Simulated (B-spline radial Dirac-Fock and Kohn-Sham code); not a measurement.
# Photoelectron lines of Bh⁶⁺ at 2700 eV

System: bohrium as Bh⁶⁺ in the configuration 1s2 2s2 2p6 3s2 3p6 3d10 4s2 4p6 4d10 4f14 5s2 5p6 5d10 5f14 6s2 6p6 6d1 (predicted ground configuration).

Model: independent-particle photoionisation in a Dirac-Hartree-Slater potential with a Latter tail, all multipoles, thresholds from Dirac-Fock ΔSCF. Program: an atomic code on a B-spline grid. The asymmetry parameter β is from the dipole term alone. Kinetic energies are from the vacuum level. Open shells are spread statistically over j, without multiplet splitting.

The last column is dσ/dΩ = σ/(4π) · [1 + β P₂(cos θ)] at θ = 90° from the polarisation vector of linearly polarised light.

| subshell | electrons | binding (eV) | kinetic (eV) | σ (kb) | β | dσ/dΩ (kb/sr) |
| --- | --- | --- | --- | --- | --- | --- |
| 4s | 2 | 2618.6 | 81.36 | 12.8 | 0.74 | 0.641 |
| 4p1/2 | 2 | 2388.6 | 311.4 | 9.19 | 0.12 | 0.687 |
| 4p3/2 | 4 | 1826.6 | 873.4 | 62.3 | 0.79 | 3.01 |
| 4d3/2 | 4 | 1470.8 | 1229.2 | 89.1 | 0.70 | 4.61 |
| 4d5/2 | 6 | 1375.6 | 1324.4 | 131 | 1.10 | 4.71 |
| 4f5/2 | 6 | 906.6 | 1793.4 | 130 | 1.00 | 5.20 |
| 4f7/2 | 8 | 879.9 | 1820.1 | ? | ? | ? |
| 5s | 2 | 712.4 | 1987.6 | 5.12 | 1.13 | 0.177 |
| 5p1/2 | 2 | 611.9 | 2088.1 | 4.42 | 1.28 | 0.127 |
| 5p3/2 | 4 | 460.1 | 2239.9 | 19.1 | 1.23 | 0.586 |
| 5d3/2 | 4 | 312.4 | 2387.6 | 21.4 | 1.09 | 0.773 |
| 5d5/2 | 6 | 290.1 | 2409.9 | 30.5 | 1.38 | 0.753 |
| 5f5/2 | 6 | 117.7 | 2582.3 | 18.0 | 1.14 | 0.614 |
| 5f7/2 | 8 | 113.7 | 2586.3 | 22.1 | 1.13 | 0.761 |
| 6s | 2 | 180.8 | 2519.2 | 1.26 | 1.20 | 0.0405 |
| 6p1/2 | 2 | 144.4 | 2555.6 | 1.01 | 1.39 | 0.0244 |
| 6p3/2 | 4 | 113.3 | 2586.7 | 3.73 | 1.30 | 0.105 |
| 6d3/2 | 0.4 | 73.93 | 2626.1 | 0.308 | 1.16 | 0.0103 |
| 6d5/2 | 0.6 | 71.60 | 2628.4 | 0.434 | 1.42 | 0.0100 |

Q: What are σ and β for 4f7/2?

A: σ = 162 kb, the largest of all subshells and 22 % of the total, and β = 1.01, which gives dσ/dΩ = 6.39 kb/sr.

Values without a named source are computed, but for edge energies of neutral atoms, which are taken from tables.
